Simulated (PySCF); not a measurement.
# Magnetisability: `[Se]1C=C(C#[C-])C1`, [C5H3Se]-, charge -1

Geometry:
```
atom   x (Å)   y (Å)   z (Å)
  C1   2.841   0.183  -0.789
  C2   1.647   0.229  -0.434
  C3   0.318   0.227  -0.048
  C4  -0.517   1.196   0.398
 Se5  -2.123   0.108   0.638
  C6  -0.590  -0.989  -0.037
  H7  -0.431   2.251   0.591
  H8  -0.811  -1.425  -1.014
  H9  -0.320  -1.775   0.671
```

Total charge -1.

Method used: GIAO KT2/def2-SVPD magnetisability, rotational g tensor and spin-rotation constants, non-relativistic, gas phase in PySCF 2.14.0. Geometry: GFN2-xTB.

The calculation is non-relativistic, which matters for the atoms heavier than Zn. For an ion the centre-of-mass motion in the field is neglected.

Question: What are the magnetisability and the molar susceptibility?

Answer: Isotropic -1089 × 10⁻³⁰ J/T², or -65.6 × 10⁻⁶ cm³/mol; principal values -1204, -1080, -983 × 10⁻³⁰ J/T², anisotropy 192 × 10⁻³⁰ J/T² (root of half the summed squared differences of the principal values). The susceptibility is in cgs units.

Question: Split it along the inertial axes a, b, c into diamagnetic and paramagnetic parts about the centre of mass, with the quadrupole moment.

Answer: 
```csv
axis,χ (10⁻⁶ cm³/mol),diamagnetic (10⁻⁶ cm³/mol),paramagnetic (10⁻⁶ cm³/mol),summed x² of all electrons (Å²),quadrupole Θ (D Å)
a,-72.4,-208.8,136.3,223.2,-61.77
b,-59.2,-1002.1,942.9,36.2,+34.87
c,-65.1,-1100.4,1035.4,13.0,+26.90
```
Anisotropies 2χaa − χbb − χcc = -20.6 and 2χbb − χaa − χcc = +19.0 × 10⁻⁶ cm³/mol. Θ is traceless in Buckingham's convention.

Question: And the rotational g tensor?

Answer: 
```
axis  rotational constant (GHz)        g  nuclear part  electronic part
   a                    11.8751  -0.1099        0.6506          -0.7605
   b                     1.2039  -0.0508        0.4825          -0.5333
   c                     1.1008  -0.0410        0.4944          -0.5354
```
Asymmetric top; isotopes 12C, 1H, 80Se; no vibrational averaging.

Time and hardware: the PySCF run behind this (9 atoms in its input) took 41 s on one thread of Arm Neoverse N1, with a peak memory of 0.6 GiB. The host was shared with other jobs, which can slow a run.
